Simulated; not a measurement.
Task: The mean radii <r> (bohr) of the occupied orbitals of an atom or ion are listed with their occupations. Method: Dirac Kohn-Sham, exchange-only PBE, spin-unpolarised, spherical densities, finite nucleus; Fermi nuclear charge, rms radius of each element as measured or else 0.836 A^(1/3) + 0.57 fm; computed with a radial shooting solver on a logarithmic mesh with Libxc functionals.

| orbital | occ. | <r> |
|---|---|---|
| 1s1/2 | 2 | 0.01554 |
| 2s1/2 | 2 | 0.06395 |
| 2p1/2 | 2 | 0.05227 |
| 2p3/2 | 4 | 0.06113 |
| 3s1/2 | 2 | 0.1558 |
| 3p1/2 | 2 | 0.1456 |

Name the element and its charge. Open shells, if any, fill j = l - 1/2 first.

Result: Z = 84, polonium, charge +70: Po70+ in [Ne] 3s2 3p2. The 1s radius gives Z: for a bare nucleus <r> = (2 gamma + 1)/(2Z) with gamma = sqrt(1 - (Z/c)^2), 0.01536 bohr for Z = 84, and screening makes it slightly larger (0.01554 here). The occupations add up to 14, and the charge is Z minus that.

The calculation behind this needed 0.05 s (wall time) on one thread (processor not recorded).
